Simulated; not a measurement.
MgMe(SeMe) (C₂H₆MgSe), relaxed as a singlet with RKS PBE0-D4/def2-SVP, starting from the GFN2-xTB geometry. Force threshold 0.02 eV/Å.

Start:

```xyz
10

Mg   -0.594    1.124   -1.167
C     1.290    0.245   -1.482
H     1.159   -0.821   -1.674
H     1.875    0.355   -0.567
H     1.867    0.664   -2.302
Se   -2.270    0.765    0.603
C    -0.997   -0.423    1.520
H    -0.572   -1.127    0.801
H    -1.548   -0.959    2.286
H    -0.211    0.177    1.981
```

```json
{"step": "1", "energy (eV)": "-72941.8784", "largest force component (eV/Å)": "0.628", "SCF passes": "26"}
{"step": "2", "energy (eV)": "-72941.9949", "largest force component (eV/Å)": "0.332", "SCF passes": "29"}
{"step": "3", "energy (eV)": "-72942.0477", "largest force component (eV/Å)": "0.199", "SCF passes": "29"}
{"step": "4", "energy (eV)": "-72942.0970", "largest force component (eV/Å)": "0.306", "SCF passes": "29"}
{"step": "5", "energy (eV)": "-72942.1425", "largest force component (eV/Å)": "0.263", "SCF passes": "29"}
{"step": "6", "energy (eV)": "-72942.1754", "largest force component (eV/Å)": "0.276", "SCF passes": "29"}
{"step": "7", "energy (eV)": "-72942.1936", "largest force component (eV/Å)": "0.307", "SCF passes": "28"}
{"step": "8", "energy (eV)": "-72942.2026", "largest force component (eV/Å)": "0.208", "SCF passes": "30"}
{"step": "9", "energy (eV)": "-72942.2067", "largest force component (eV/Å)": "0.057", "SCF passes": "30"}
{"step": "10", "energy (eV)": "-72942.2078", "largest force component (eV/Å)": "0.016", "SCF passes": "31"}
{"step": "11", "energy (eV)": "-72942.2081", "largest force component (eV/Å)": "0.035", "SCF passes": "30"}
{"step": "12 (rejected)", "energy (eV)": "-72942.2079", "largest force component (eV/Å)": "0.136", "SCF passes": "30"}
{"step": "13 (rejected)", "energy (eV)": "-72942.2073", "largest force component (eV/Å)": "0.176", "SCF passes": "31"}
{"step": "14", "energy (eV)": "-72942.2083", "largest force component (eV/Å)": "0.003", "SCF passes": "24"}
{"step": "15", "energy (eV)": "-72942.2086", "largest force component (eV/Å)": "0.029", "SCF passes": "29"}
{"step": "16", "energy (eV)": "-72942.2087", "largest force component (eV/Å)": "0.040", "SCF passes": "31"}
{"step": "17", "energy (eV)": "-72942.2087", "largest force component (eV/Å)": "0.040", "SCF passes": "31"}
{"step": "18", "energy (eV)": "-72942.2089", "largest force component (eV/Å)": "0.009", "SCF passes": "24"}
```

Force components are those of the run's own axes.

End:

```xyz
10

Mg   -0.034    0.484   -0.844
C     1.695    0.380   -2.011
H     1.810   -0.608   -2.489
H     2.605    0.561   -1.414
H     1.683    1.131   -2.819
Se   -2.063    0.614    0.509
C    -1.486   -0.487    2.040
H    -1.221   -1.506    1.731
H    -2.343   -0.543    2.723
H    -0.645   -0.025    2.574
```

By distances, no bond broke or formed. The bond that changes most is Mg1–Se6, from 2.46 to 2.44 Å (atoms count from 1).

The force fell under the threshold at step 10, but the optimiser went on. No frequencies were taken in this run, so the end may be a saddle point.

It took 30 s on 4 threads of Arm Neoverse V2 on a shared host.
